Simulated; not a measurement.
Dynamic dipole polarisability and lines of the actinium ion Ac+, [Rn] 7s2. All-electron calculation, scalar-relativistic Kohn-Sham, LDA (Slater exchange, Perdew-Wang correlation), spin-unpolarised, spherical densities, finite nucleus; Fermi nuclear charge, rms radius of each element as measured or else 0.836 A^(1/3) + 0.57 fm. Program: a radial shooting solver on a logarithmic mesh with Libxc functionals. Time-dependent linear response with the Hartree and adiabatic LDA kernel, continuum included through the Sternheimer equations, no spin-orbit coupling, so fine structure and intercombination lines are absent. Lines are the poles of the dipole polarisability below minus the highest occupied eigenvalue, found on a grid refined at the orbital gaps; the lowest seven at most are given, and weak or close lines can be missed. The first line takes the name of the lowest orbital gap if no other gap lies below it; otherwise a line is named after a gap within 0.6 % of it, if that gap stands alone.

photon energy (eV),alpha (bohr^3)
0,95.85
0.155,95.96
0.777,98.55
1.399,105.2
2.020,118.1
2.642,142.4
3.264,195.4
3.885,370.9
4.507,-3039
5.129,-244.5
5.750,-113.7
6.372,-67.30
6.994,-42.43
7.615,37.82
8.237,-25.77
8.859,-16.13

Lines (eV, oscillator strength): 4.446 (278.9 nm, 7s-7p), f = 2.27; 7.648 (162.1 nm, 7s-8p), f = 0.0467; 8.541 (145.2 nm, 7s-9p), f = 0.00607; 8.891 (139.5 nm, unassigned), f = 0.00204. Higher lines, where found, are left out when the end of the mesh affects them. Those listed give 89 % of the static polarisability (sum of f/w^2). Orbital energy gaps for comparison: 7s-7p 3.809 eV; 7s-8p 7.666 eV; 7s-9p 8.547 eV. At laser wavelengths: 1550 nm 98.71, 1064 nm 102.2, 780 nm 108.4, 532 nm 128.2, 355 nm 233.1, 266 nm -843.3, 193 nm -64.71 bohr^3.

Cost: the run behind this took 9.1 s on one thread (processor not recorded).
